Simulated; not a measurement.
Basis-set extrapolation for CH$_{7}$NSSi$_{2}$ (`NC(=S)[SiH2][SiH3]`) (PBE0-D4/def2-TZVP geometry, frozen core). Multiplicity 1, RHF reference.

```csv
,def2-TZVPP,def2-QZVPP
HF,-1071.850804,-1071.884213
MP2 correlation,-0.792146,-0.851462
CCSD(T) correlation,-0.893221,not run
```

Energies in hartree. Use E(X) = E(∞) + A·exp(−7.88·√X) for Hartree–Fock and E(X) = E(∞) + B·X^(−2.97) for correlation, with X = 3 and 4, and add CCSD(T) minus MP2 of the smaller set to the MP2 limit.

**Question.** What is the CCSD(T) energy at the basis-set limit?

**Answer.** HF limit: -1071.884213 + (-0.033409) × 0.13774 = -1071.88881. MP2 limit: -0.851462 + (-0.059316) × 0.74074 = -0.89540. Higher-order term: -0.893221 − (-0.792146) = -0.10108. Total: -1072.88529 hartree, 370.9 kJ/mol below CCSD(T)/def2-TZVPP.

Wall times of runs on this molecule (12 atoms): PBE0-D4/def2-TZVPP single point, 4.8 s; CCSD(T)/def2-TZVPP single point, 3.8 min. They ran on 4 threads of Arm Neoverse V1. The hosts were shared, and the program was a development build.
